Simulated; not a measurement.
All-electron atom: Rn I in [Xe] 4f14 5d10 6s1 6p6 7p1 (not the ground configuration). All-electron calculation, scalar-relativistic Kohn-Sham, PW91, spin-polarised, spherical densities, finite nucleus; open shells are filled with parallel spins first (spin-orbit coupling, left out, can overturn this in heavy ions); Fermi nuclear charge, rms radius 5.6915 fm. Program: a radial shooting solver on a logarithmic mesh with Libxc functionals.

Normalised radial functions P(r) = r R(r), r in bohr:

r,5p down,5d up,6s up
0.00136,0.0062,0.0000,0.0571
0.001903,0.0107,0.0001,0.0699
0.002685,0.0186,0.0002,0.0838
0.003757,0.0316,0.0005,0.0962
0.005299,0.0537,0.0014,0.1039
0.007415,0.0884,0.0033,0.1010
0.01046,0.1418,0.0079,0.0794
0.01464,0.2132,0.0184,0.0330
0.02048,0.2941,0.0409,-0.0386
0.02889,0.3533,0.0871,-0.1193
0.04043,0.3230,0.1669,-0.1589
0.05703,0.1257,0.2836,-0.0968
0.0798,-0.2175,0.3887,0.0725
0.1117,-0.4868,0.3740,0.2188
0.1575,-0.3051,0.1048,0.1204
0.2204,0.3402,-0.3451,-0.1973
0.3109,0.7187,-0.5869,-0.2873
0.4351,0.1066,-0.2120,0.1219
0.6088,-0.9355,0.5712,0.4723
0.8588,-1.2633,1.0878,0.1082
1.202,-0.7619,0.9492,-0.6072
1.695,-0.2276,0.4859,-0.8809
2.372,-0.0333,0.1511,-0.5918
3.346,-0.0018,0.0241,-0.2088
4.682,0.0000,0.0018,-0.0379
6.552,0.0000,0.0000,-0.0031
9.242,0.0000,0.0000,-0.0001
12.93,0.0000,0.0000,0.0000
18.24,0.0000,0.0000,0.0000
25.53,0.0000,0.0000,0.0000

5p down: eigenvalue -135.07 eV, 3 radial nodes at r = 0.0652, 0.187, 0.450 bohr, <r> = 0.870 bohr, 90 % of the charge inside 1.24 bohr. 5d up: eigenvalue -53.605 eV, 2 radial nodes at r = 0.171, 0.480 bohr, <r> = 1.07 bohr, 90 % of the charge inside 1.59 bohr. 6s up: eigenvalue -28.386 eV, 5 radial nodes at r = 0.0173, 0.0702, 0.181, 0.402, 0.904 bohr, <r> = 1.82 bohr, 90 % of the charge inside 2.61 bohr.

Run time: the calculation behind this needed 0.39 s of wall time on one thread (processor not recorded).
